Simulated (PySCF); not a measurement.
C₅H₁₃N₂, doublet, at a GFN2-xTB geometry. Base run: PySCF with HF/6-31G.

Geometry (Å):
```xyz
20

C      2.9240    -0.4324    -0.8906
N      2.2746     0.2380     0.1651
C      0.9807     0.6992    -0.0815
C     -0.0904    -0.3927     0.2860
N     -1.4126     0.1163     0.0589
C     -2.0028     0.7500     1.2134
C     -2.3152    -0.7787    -0.6255
H      2.5055    -0.2250    -1.8881
H      3.9843    -0.1659    -0.8710
H      2.8787    -1.5180    -0.7188
H      0.7909     1.5612     0.5652
H      0.7949     0.9752    -1.1340
H      0.0947    -1.2581    -0.3526
H      0.0802    -0.6842     1.3293
H     -2.9080     1.2756     0.9110
H     -1.3016     1.4742     1.6231
H     -2.2628     0.0291     2.0038
H     -2.5929    -1.6535    -0.0176
H     -1.8512    -1.1272    -1.5467
H     -3.2245    -0.2357    -0.8822
```
Charge 0, spin multiplicity 2.
Orbitals are unrestricted.
All else is at PySCF's defaults.
Base energy -305.58878 Eh.

Each row names what was changed in the base input (with any setting that the change needs).

```json
[
 {"change": "base", "ΔE vs base (µEh)": "0.0", "SCF cycles": "16", "<S^2>": "0.762", "outcome": "converged"},
 {"change": "conv_tol_grad = 1e-3", "ΔE vs base (µEh)": "0.0", "SCF cycles": "16", "<S^2>": "0.762", "outcome": "converged"},
 {"change": "diis_space = 20", "ΔE vs base (µEh)": "0.0", "SCF cycles": "15", "<S^2>": "0.762", "outcome": "converged"},
 {"change": "init_guess = mod_huckel", "ΔE vs base (µEh)": "0.0", "SCF cycles": "16", "<S^2>": "0.762", "outcome": "converged"},
 {"change": "conv_tol = 1e-12", "ΔE vs base (µEh)": "0.0", "SCF cycles": "22", "<S^2>": "0.762", "outcome": "converged"},
 {"change": "diis_space = 2", "ΔE vs base (µEh)": "0.0", "SCF cycles": "38", "<S^2>": "0.762", "outcome": "converged"},
 {"change": "solver = newton; init_guess = 1e", "ΔE vs base (µEh)": "0.0", "SCF cycles": "-", "<S^2>": "0.762", "outcome": "converged"},
 {"change": "init_guess = sap", "ΔE vs base (µEh)": "-", "SCF cycles": "50", "<S^2>": "-", "outcome": "not converged"},
 {"change": "DIIS = EDIIS", "ΔE vs base (µEh)": "-", "SCF cycles": "50", "<S^2>": "-", "outcome": "not converged"},
 {"change": "diis_space = 12", "ΔE vs base (µEh)": "0.0", "SCF cycles": "15", "<S^2>": "0.762", "outcome": "converged"},
 {"change": "DIIS = ADIIS", "ΔE vs base (µEh)": "0.0", "SCF cycles": "43", "<S^2>": "0.762", "outcome": "converged"},
 {"change": "level_shift = 1.0 (with mf.max_cycle = 100)", "ΔE vs base (µEh)": "0.0", "SCF cycles": "33", "<S^2>": "0.762", "outcome": "converged"},
 {"change": "conv_tol_grad = 1e-7", "ΔE vs base (µEh)": "0.0", "SCF cycles": "25", "<S^2>": "0.762", "outcome": "converged"}
]
```

Open shells are given as the SCF converged; they aren't shown to be the lowest states, and a large step between rows can be another state.
